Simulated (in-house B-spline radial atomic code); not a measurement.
Response and correlation of Md XXXVIII (Md37+)

Closed shell [Kr] 4d10 4f14 5s2 (5p1/2)2. Computed with a B-spline radial code for spherical atoms: Dirac-Hartree-Fock, relativistic RPA (time-dependent Dirac-Hartree-Fock) for the response and second-order many-body perturbation theory for correlation, no-pair Dirac-Coulomb Hamiltonian, finite nucleus.

The shells are closed in jj coupling only; the real ground state mixes other jj configurations.

Command:
```bash
python run_mb.py task.json out
```
Settings (nuclear radius in fm, box in bohr, cutoff in hartree; a minus after a letter marks j = l - 1/2):
```
basis_form          2
Z                   101
core_configuration  [Kr] 4d10 4f14 5s2 5p-2
rms_radius          5.89206
mass_number         258
speed_of_light      137.036
box_radius          2.451
lmax                7
intervals           56
virtual_cutoff      255025.0
```

Time taken, with all properties: 13 s on 1 thread of Arm Neoverse V2, on a shared host.

```
multipole (bohr³, bohr⁵, bohr⁷)  uncoupled  coupled RPA
                         dipole   0.064791            ?
                     quadrupole   0.016552     0.018106
                       octupole  0.0038522    0.0041138
```

Q: What is the coupled dipole polarisability?

A: 0.059689 atomic units, -8 % against the uncoupled value.

Q: Which subshells carry the dipole polarisability?

A: 5s1/2 42.4 %, 5p1/2 37.2 %, 4f7/2 9.4 %.

Q: What does the dipole shielding factor come to?

A: The dipole shielding factor is 0.633, against the exact N/Z = 64/101 = 0.634 of the non-relativistic theorem.

Dipole polarisability at imaginary frequency:

```json
{"u (Eh)": "0", "α(iu) (bohr³)": "0.05969"}
{"u (Eh)": "4.68", "α(iu) (bohr³)": "0.05081"}
{"u (Eh)": "11.7", "α(iu) (bohr³)": "0.03204"}
{"u (Eh)": "23.4", "α(iu) (bohr³)": "0.01814"}
{"u (Eh)": "35.1", "α(iu) (bohr³)": "0.01227"}
{"u (Eh)": "46.8", "α(iu) (bohr³)": "0.008937"}
{"u (Eh)": "70.3", "α(iu) (bohr³)": "0.005333"}
{"u (Eh)": "93.7", "α(iu) (bohr³)": "0.003536"}
{"u (Eh)": "117", "α(iu) (bohr³)": "0.002518"}
{"u (Eh)": "164", "α(iu) (bohr³)": "0.001459"}
{"u (Eh)": "234", "α(iu) (bohr³)": "0.0007979"}
{"u (Eh)": "351", "α(iu) (bohr³)": "0.0003892"}
{"u (Eh)": "468", "α(iu) (bohr³)": "0.00023"}
{"u (Eh)": "703", "α(iu) (bohr³)": "0.0001071"}
{"u (Eh)": "1170", "α(iu) (bohr³)": "4.015e-05"}
{"u (Eh)": "2340", "α(iu) (bohr³)": "1.028e-05"}
```

Q: What dispersion coefficients follow for two such ions (the dispersion part alone)?

A: C6 = (3/π)∫α(iu)²du = 0.03791 hartree·bohr⁶ and C8 = 0.05209 hartree·bohr⁸.

Lowest J = 1 odd-parity excitations:

| energy (eV) | oscillator strength | leading channel | weight |
| --- | --- | --- | --- |
| 227.38 | 1.15 | 5s1/2 → p3/2 | 0.971 |
| 276.2 | 2.75 | 5p1/2 → d3/2 | 0.978 |
| 527.96 | 0.214 | 5p1/2 → s1/2 | 0.999 |
| 609.83 | 0.132 | 4f5/2 → d3/2 | 0.913 |
| 621.13 | 0.646 | 4f7/2 → d5/2 | 0.902 |
| 639.09 | 0.0429 | 4f5/2 → d5/2 | 0.982 |
| 658.73 | 0.191 | 5s1/2 → p1/2 | 0.99 |
| 704.49 | 0.00774 | 5p1/2 → d3/2 | 0.99 |

Second-order correlation energy by the highest angular momentum of the excited pair (hartree): s -0.04436, p -0.3249, d -0.7651, f -1.263, g -1.328, h -0.4701, i -0.2165, k -0.1084.

Q: What is the second-order correlation energy at the partial-wave limit?

A: The listed waves sum to -4.5211 hartree; extrapolating the increments as (l + 1/2)⁻⁴ gives -4.7427 hartree, -2.02 eV per electron.
